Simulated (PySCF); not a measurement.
These are PBE-D3(BJ)/def2-TZVP // PBE-D3(BJ)/def2-SVP (PySCF) values and carry that method's errors. Isolated molecules, 0 K electronic values unless said otherwise. 

Reference species (SMILES): `c1c(sc2c(cccc21)[SiH3])C#C` (neutral, multiplicity 1).

```json
{
 "LUMO": "-2.49 eV",
 "HOMO–LUMO gap": "3.11 eV"
}
```

Changed species: `C#Cc1c([SiH3])ccc2ccsc12`.

Problem. Predict the effect on the LUMO and HOMO–LUMO gap.

Solution. the LUMO rises by 0.06 eV, to -2.43 eV; the HOMO–LUMO gap hardly moves.
